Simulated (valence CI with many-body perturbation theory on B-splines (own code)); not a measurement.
Cf67+: fill in the table

Computed by valence CI with perturbative core correlation (CI+MBPT): three valence electrons over a frozen Dirac-Fock core [Ar] 3d10, radial functions for each j: 11 s, 11 p, 9 d, 7 f, 5 g, 2 h, 1 i, with the one-electron correlation potential Σ1, the two-electron term Σ2, the three-electron term Σ3, Breit, model QED; selected CI, second order for the rest (own B-spline code, finite nucleus).

The last digits are not significant, and no measured levels were compared; by estimate large intervals hold to a few tenths of a per cent, small ones and those within an open d or f shell to about a per cent.

```csv
Level,E (eV)
(4s^2 4p1/2) J=1/2,0.00
(4s 4p1/2^2) J=1/2,166.55
(4s^2 4p3/2) J=3/2,447.38
(4s 4p1/2 4p3/2) J=3/2 [a],592.28
(4s 4p1/2 4p3/2) J=5/2,?
(4s 4p1/2 4p3/2) J=3/2 [b],622.66
(4s 4p1/2 4p3/2) J=1/2,625.32
(4s^2 4d3/2) J=3/2,?
(4s^2 4d5/2) J=5/2,785.67
(4p1/2^2 4p3/2) J=3/2,?
(4s 4p1/2 4d3/2) J=3/2 [a],831.37
(4s 4p1/2 4d3/2) J=5/2,?
(4s 4p1/2 4d3/2) J=1/2,863.45
(4s 4p1/2 4d3/2) J=3/2 [b],?
(4s 4p1/2 4d5/2) J=5/2 [a],932.43
(4s 4p1/2 4d5/2) J=7/2,942.65
(4s 4p1/2 4d5/2) J=5/2 [b],951.41
(4s 4p1/2 4d5/2) J=3/2,?
(4p1/2^2 4d3/2) J=3/2,1022.30
(4s^2 4f5/2) J=5/2,1040.99
```

Levels are named by their leading jj configuration (3d3/2^4 stands for four electrons in 3d with j = 3/2), which in mixed levels can hold well under half, so a name can repeat and another be missing. Letters in brackets count levels of one name in rising energy.

Question: The levels stand in rising order. What does the calculation give for the missing energies?

Answer: (4s 4p1/2 4p3/2) J=5/2 605.55; (4s^2 4d3/2) J=3/2 699.24; (4p1/2^2 4p3/2) J=3/2 788.12; (4s 4p1/2 4d3/2) J=5/2 844.05; (4s 4p1/2 4d3/2) J=3/2 [b] 867.27; (4s 4p1/2 4d5/2) J=3/2 953.76.

The calculation behind this took 1.7 min of wall time on one thread of Arm Neoverse V2. The host was shared, so the time is rough.
